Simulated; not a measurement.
Input (CCSD(T)/STO-3G):

Input:
```yaml
crystal:
  periodic: [false, false, false]
  atoms:
    - {symbol: Zn, position_ang: [0.00000000, 0.00000000, 0.00000000]}
    - {symbol: Cl, position_ang: [0.00000000, 0.00000000, 2.12837565]}
    - {symbol: Cl, position_ang: [-0.00000000, -0.00000000, -2.12837565]}
basis:
  gaussian:
    orbitals: STO-3G
total_charge: 1
magnetization: {spin_polarized: true, initial_magnetization: 1}
correlation: {method: ccsd_t, electrons: outside_noble_gas}
```

Output:

```
Functional definition: HF
integrals: 0.01 GiB planned
353 factors; integrals over basis functions are off by at most 1.4e-4 eV
mean field: 0.12 GiB planned
mean field evaluation 1: about -72251.4545 eV, gradient 9.7e1 eV
mean field evaluation 2: about -72251.6518 eV, gradient 9.7e1 eV
mean field evaluation 4: about -72532.4348 eV, gradient 3.7e1 eV
mean field evaluation 8: about -72544.9777 eV, gradient 2.7e1 eV
mean field evaluation 16: about -72557.9183 eV, gradient 3.2e-3 eV
mean field evaluation 32: about -72558.3533 eV, gradient 7.7e-4 eV
mean field evaluation 64: about -72550.7918 eV, gradient 3.8e0 eV
mean field evaluation 96: about -72552.8411 eV, gradient 1.7e0 eV
mean field evaluation 128: about -72556.9617 eV, gradient 2.0e-5 eV
mean field evaluation 160: about -72523.3153 eV, gradient 1.8e1 eV
mean field evaluation 192: about -72533.4902 eV, gradient 1.3e1 eV
mean field evaluation 224: about -72545.2741 eV, gradient 1.2e1 eV
mean field evaluation 256: about -72555.3772 eV, gradient 4.4e0 eV
mean field evaluation 288: about -72528.3729 eV, gradient 6.8e0 eV
mean field evaluation 320: about -72532.2584 eV, gradient 4.5e0 eV
mean field evaluation 352: about -72536.3926 eV, gradient 5.6e0 eV
mean field evaluation 384: about -72533.2684 eV, gradient 5.9e0 eV
mean field evaluation 416: about -72535.7054 eV, gradient 7.9e0 eV
mean field evaluation 448: about -72527.1525 eV, gradient 4.1e-1 eV
mean field evaluation 480: about -72555.9629 eV, gradient 9.7e-1 eV
mean field evaluation 512: about -72557.8081 eV, gradient 2.4e0 eV
mean field evaluation 544: about -72555.8579 eV, gradient 1.2e-4 eV
mean field evaluation 576: about -72557.9184 eV, gradient 9.7e-7 eV
mean field -72558.35305960 eV, -2666.4702931221 hartree, gradient 7.6e-7 eV, S^2 1.157599; 17 other end points of the search recorded, 0 dependent functions left out
determinant -72558.35305960 eV, -2666.4702931221 hartree, with singles and doubles -72560.42948247 eV, -2666.5466002551 hartree
determinant -72557.91840379 eV, -2666.4543198158 hartree, with singles and doubles -72559.90584006 eV, -2666.5273567515 hartree
determinant -72556.96173739 eV, -2666.4191629742 hartree, with singles and doubles -72558.48323131 eV, -2666.4750768444 hartree
determinant -72556.03368032 eV, -2666.3850575056 hartree, with singles and doubles -72557.65663063 eV, -2666.4446998295 hartree
determinant -72556.02593080 eV, -2666.3847727161 hartree, with singles and doubles -72557.65884482 eV, -2666.4447811997 hartree
determinant -72555.85789449 eV, -2666.3785974957 hartree, with singles and doubles -72557.49215836 eV, -2666.4386555852 hartree
determinant -72555.85094585 eV, -2666.3783421377 hartree, with singles and doubles -72557.48801036 eV, -2666.4385031488 hartree
determinant -72551.00004961 eV, -2666.2000749890 hartree, with singles and doubles -72554.80209503 eV, -2666.3397975813 hartree
determinant -72515.68829483 eV, -2664.9023919360 hartree, with no singles and doubles
determinant -72558.35305960 eV, -2666.4702931221 hartree, with singles and doubles -72560.49904767 eV, -2666.5491567293 hartree
determinant -72557.91840379 eV, -2666.4543198158 hartree, with singles and doubles -72559.94194613 eV, -2666.5286836250 hartree
19 core orbitals not correlated
reference -72558.35305960 eV, -2666.4702931221 hartree; 13, 12 occupied and 4, 5 virtual orbitals, 353 factors
second order -1.46359416 eV of doubles, -0.00000000 eV of singles
coupled cluster: 0.05 GiB planned
coupled cluster: 0.06 GiB planned
cycle   1  -1.53631442 eV  change   -3.3e-1 eV  update   8.3e-2
cycle   2  -1.90120023 eV  change   -3.6e-1 eV  update   4.9e-2
cycle   3  -1.97017909 eV  change   -6.9e-2 eV  update   2.1e-2
cycle   4  -2.01393398 eV  change   -4.4e-2 eV  update   1.6e-2
cycle   5  -2.07642246 eV  change   -6.2e-2 eV  update   1.2e-2
cycle   6  -2.09249948 eV  change   -1.6e-2 eV  update   8.6e-3
cycle   7  -2.13647823 eV  change   -4.4e-2 eV  update   5.4e-3
cycle   8  -2.13800431 eV  change   -1.5e-3 eV  update   2.9e-3
cycle   9  -2.14061449 eV  change   -2.6e-3 eV  update   1.6e-3
cycle  10  -2.14384177 eV  change   -3.2e-3 eV  update   1.1e-3
cycle  11  -2.14568036 eV  change   -1.8e-3 eV  update   5.7e-4
cycle  12  -2.14585342 eV  change   -1.7e-4 eV  update   1.9e-4
cycle  13  -2.14596377 eV  change   -1.1e-4 eV  update   7.7e-5
cycle  14  -2.14593458 eV  change    2.9e-5 eV  update   3.3e-5
cycle  15  -2.14597364 eV  change   -3.9e-5 eV  update   1.7e-5
cycle  16  -2.14598833 eV  change   -1.5e-5 eV  update   7.5e-6
cycle  17  -2.14598634 eV  change    2.0e-6 eV  update   4.5e-6
coupled cluster: 0.06 GiB planned
perturbative correction -0.19499451 eV, -0.0071659159 hartree
WARN: these amplitudes may be one of several solutions (largest doubles amplitude 0.20, level shift 3.80 eV)
Total energy: -72560.69404044 eV, -2666.5563225813 hartree
```

The spin state was set by rule; other spins were not relaxed.

The program attaches cautions to this result: other roots.

The determinant is spin-contaminated: <S^2> is 1.16 against 0.75 for a pure state.
